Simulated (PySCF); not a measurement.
# `[cH]12->[Na+]345<-[cH]1[cH]->3[cH-]->4[cH]->52`, C5H5Na

Cartesian coordinates in Å; atom numbers follow the order of the lines, from 1:
```xyz
11

Na   -0.0295    0.0239   -1.9486
C    -0.9017    0.7780    0.1499
C     0.4642    1.0988    0.1314
C     1.1908   -0.1013    0.1086
C     0.2744   -1.1631    0.1108
C    -1.0185   -0.6202    0.1371
H    -1.7128    1.4778    0.3071
H     0.8834    2.0870    0.2721
H     2.2637   -0.1915    0.2253
H     0.5214   -2.2111    0.2261
H    -1.9354   -1.1782    0.2802
```

Method: GIAO PBE0/def2-SVP magnetisability, rotational g tensor and spin-rotation constants, non-relativistic, gas phase in PySCF. Geometry: GFN2-xTB.

Q: What are the magnetisability and the molar susceptibility?

A: Isotropic -964 × 10⁻³⁰ J/T², or -58.1 × 10⁻⁶ cm³/mol; principal values -1581, -656, -656 × 10⁻³⁰ J/T², anisotropy 925 × 10⁻³⁰ J/T² (root of half the summed squared differences of the principal values). The susceptibility is in cgs units.

Q: Split it along the inertial axes a, b, c into diamagnetic and paramagnetic parts about the centre of mass, with the quadrupole moment.

A: 
```tsv
axis	χ (10⁻⁶ cm³/mol)	diamagnetic (10⁻⁶ cm³/mol)	paramagnetic (10⁻⁶ cm³/mol)	summed x² of all electrons (Å²)	quadrupole Θ (D Å)
a	-95.2	-356.3	261.1	43.0	+8.54
b	-39.5	-360.4	320.9	42.0	-4.27
c	-39.5	-360.4	320.9	42.0	-4.27
```
Anisotropies 2χaa − χbb − χcc = -111.4 and 2χbb − χaa − χcc = +55.7 × 10⁻⁶ cm³/mol. Θ is traceless in Buckingham's convention.

Q: And the rotational g tensor?

A: 
| axis | rotational constant (GHz) | g | nuclear part | electronic part |
| --- | --- | --- | --- | --- |
| a | 4.5381 | +0.0624 | 0.6190 | -0.5566 |
| b | 3.8952 | -0.0345 | 0.5527 | -0.5872 |
| c | 3.8950 | -0.0345 | 0.5526 | -0.5872 |

Prolate top; isotopes 12C, 1H, 23Na; no vibrational averaging.

Time and hardware: the PySCF run behind this (11 atoms in its input) took 14 s of wall time on one thread of Intel Xeon Platinum 8259CL, with a peak memory of 0.48 GiB. The host was shared, so the time is rough.
